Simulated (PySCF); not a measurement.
Input for PySCF:
```python
from pyscf import gto, scf, mcscf
import numpy

mol = gto.M(
    atom='''
C     1.99706688    1.59606239    1.03885822
C     1.12699151    0.90069530    0.58625197
Si   -0.21993132   -0.17576983   -0.11440651
C    -0.24448813   -1.81388773    0.86055281
C     0.16539640   -0.49475093   -1.95406751
C    -1.87945393    0.74336255    0.07469491
H     2.75883053    2.20486639    1.43512158
H    -0.43598497   -1.64042591    1.91529779
H    -1.01608716   -2.48403813    0.49181457
H     0.70651628   -2.33218617    0.78178520
H    -0.59265727   -1.12130812   -2.41581986
H     0.20893201    0.43511891   -2.51325777
H     1.12242208   -0.99367106   -2.07418229
H    -2.09496864    0.95439073    1.11789552
H    -1.86595746    1.69142044   -0.45469255
H    -2.70508330    0.15772101   -0.32001340
''',
    basis='sto-3g',
    verbose=4,
)

mf = scf.RHF(mol)
mf.kernel()
mc = mcscf.CASSCF(mf, 6, 6)
mc.fix_spin_(ss=0.0)
mc.kernel()
occ = numpy.linalg.eigvalsh(mc.fcisolver.make_rdm1(mc.ci, mc.ncas, mc.nelecas))[::-1]
ss = mc.fcisolver.spin_square(mc.ci, mc.ncas, mc.nelecas)[0]
print('natural occupations', occ.round(4), ' <S^2>', round(ss, 4))
```

**Question.** Predict the total energy from CASSCF(6,6)/STO-3G in PySCF.

**Answer.** -478.5469 Eh

**Question.** Predict the nuclear repulsion energy from CASSCF(6,6)/STO-3G.

**Answer.** 274.0270 Eh

**Question.** Give the SCF-reference HOMO energy at the level CASSCF(6,6)/STO-3G.

**Answer.** -8.58 eV

**Question.** What SCF-reference HOMO-LUMO gap does CASSCF(6,6)/STO-3G give?

**Answer.** 19.08 eV

**Question.** Predict the SCF-reference dipole moment from CASSCF(6,6)/STO-3G.

**Answer.** 0.74 D

**Question.** Estimate the SCF-reference Mulliken (on the basis functions themselves) charges in atom order that CASSCF(6,6)/STO-3G returns for this input.

**Answer.** C1 -0.14, C2 -0.26, Si3 0.92, C4 -0.36, C5 -0.36, C6 -0.36, H7 0.09, H8 0.06, H9 0.05, H10 0.06, H11 0.05, H12 0.06, H13 0.06, H14 0.06, H15 0.06, H16 0.05
